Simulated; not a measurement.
Species: Th74+. Configuration: [Ne] 3s2 3p4. Method: non-relativistic Kohn-Sham, PBE, spin-polarised, spherical densities, point nucleus; open shells are filled with parallel spins first (spin-orbit coupling, left out, can overturn this in heavy ions); relativity is left out, which matters for an element this heavy; computed with a radial shooting solver on a logarithmic mesh with Libxc functionals.

Radial electron density D(r) = 4 pi r^2 rho(r):

```
   r/bohr * D(r) (the largest magnitude, 141, reaches the edge; | marks zero)
  0.00165 |    *
 0.002048 |      *
 0.002541 |          *
 0.003154 |              *
 0.003914 |                   *
 0.004858 |                        *
 0.006078 |                               *
 0.007543 |                                     *
 0.009362 |                                          *
  0.01162 |                                            *
  0.01442 |                                           *
   0.0179 |                                         *
  0.02221 |                                       *
  0.02779 |                                         *
  0.03449 |                                                *
   0.0428 |                                                      *
  0.05312 |                                                     *
  0.06593 |                                          *
  0.08183 |                           *
   0.1016 |                   *
   0.1271 |                   *
   0.1577 |                   *
   0.1957 |           *
   0.2429 |    *
   0.3015 |*
   0.3741 *
   0.4643 *
```

D(r) has 3 maxima, at r = 0.0124, 0.0471, 0.140 bohr, and minima at 0.0226, 0.110 bohr, inside which lie 2.00, 10.56 electrons.

Cost: the run behind this took 0.07 s of wall time on one thread (processor not recorded).
